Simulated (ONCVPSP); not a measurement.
# PBE ONCV dataset for Ta (Z = 73), scalar-relativistic all-electron reference.

```json
{
 "Element": "tantalum",
 "Generator": "ONCVPSP 4.0.1",
 "Type": "optimised norm-conserving Vanderbilt (ONCV)",
 "Functional": "PBE",
 "Relativity": "scalar-relativistic",
 "Frozen core": "[Xe] 4f14",
 "Valence charge": "5",
 "Reference configuration": "5d3.5 6s1.5",
 "Partial waves": "6s: rc 2.25 bohr, ncon 3, nbas 6, qcut 3.4 1/bohr, 1 projector; p scattering state at 0.09 Ha: rc 2.25 bohr, ncon 4, nbas 8, qcut 3.3 1/bohr, 2 projectors, debl 1.2 Ha; 5d: rc 2.60 bohr, ncon 5, nbas 10, qcut 6.6 1/bohr, 3 projectors, debl 1.2 Ha",
 "Local potential": "polynomial inside 1.90 bohr (lpopt 5, dvloc0 1 Ha)",
 "Core correction": "Teter function, fcfact 5, rcfact 1.75"
}
```

All-electron outer shells of the reference configuration (PBE, scalar-relativistic, ld1.x):

```tsv
shell	level (eV)	outermost node (bohr)	outermost maximum (bohr)
4f	-23.80	–	0.44
6s	-5.18	1.32	2.78
5d	-3.08	0.65	1.60
```

**Question.** Does this generation succeed?

**Answer.** No. ONCVPSP 4.0.1 stopped with "ERROR pspot: first pseudo wave function has node, program will stop": the optimised pseudo-wave of the first projector has a node, so the radial equation cannot be inverted for a potential. It happened in the s channel.

Time and hardware: the ONCVPSP run behind this lasted 0.49 s of wall time on one thread (processor not recorded). Command: `oncvpsp.x < Ta.dat > Ta.out`.
